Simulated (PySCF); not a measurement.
From one molecule to another.

First species: C6H16NP.
SMILES: `CN=P(C)(C)C(C)C`

Second species: C5H9F3Si.
SMILES: `C[C@@H]1[SiH2]C[C@H]1C(F)(F)F`

Levels: PBE0/pcSseg-1 for dipole moment, HOMO energy, LUMO energy and HOMO–LUMO gap; GFN2-xTB for rotational constant A and rotational constant C. Geometries: GFN2-xTB. Each species is one conformer at its optimised geometry, gas phase, non-relativistic unless stated; the electronic structure was computed with PySCF and density fitting.

The conformers computed, where there is a choice (atom-mapped SMILES and torsion angles):
- `[CH3:1][N:2]=[P:3]([CH3:4])([CH3:5])[CH:6]([CH3:7])[CH3:8]`: N2–P3–C6–C7 -62°
- `[CH3:1][C@@H:2]1[SiH2:3][CH2:4][C@H:5]1[C:6]([F:7])([F:8])[F:9]`: C4–C5–C6–F7 56°

Q: Which of the two has the higher rotational constant A, and by how much?

A: The second: 2.154 GHz against 1.894 GHz, a difference of 0.260 GHz.

Q: Which has the higher HOMO energy?

A: The first: -5.62 eV against -8.05 eV, a difference of 2.43 eV.

Q: Which of the two has the higher rotational constant C, and by how much?

A: The first: 1.231 GHz against 0.824 GHz, a difference of 0.407 GHz.

Q: Which of the two has the higher LUMO energy, and by how much?

A: The first: 0.94 eV against 0.00 eV, a difference of 0.94 eV.

Q: Which has the higher dipole moment?

A: The first: 2.86 D against 2.53 D, a difference of 0.33 D.

Q: Which has the higher HOMO–LUMO gap?

A: The second: 8.05 eV against 6.56 eV, a difference of 1.49 eV.

On the first: In atomic units the dipole is 1.12 e·bohr (1 au = 2.5417 D).

On the second: In atomic units the dipole is 0.99 e·bohr (1 au = 2.5417 D). A dipole of 2.53 D is allowed in C1, and pure rotational transitions are dipole-allowed.

Time and hardware: of two timed runs behind this (PBE0/pcSseg-1 NMR shielding; inputs of 18 to 24 atoms), the shorter took 44 s of wall time and the longer 1.7 min, on one thread of Arm Neoverse V1 or Intel Xeon at 2.5 GHz. The hosts were shared with other jobs.
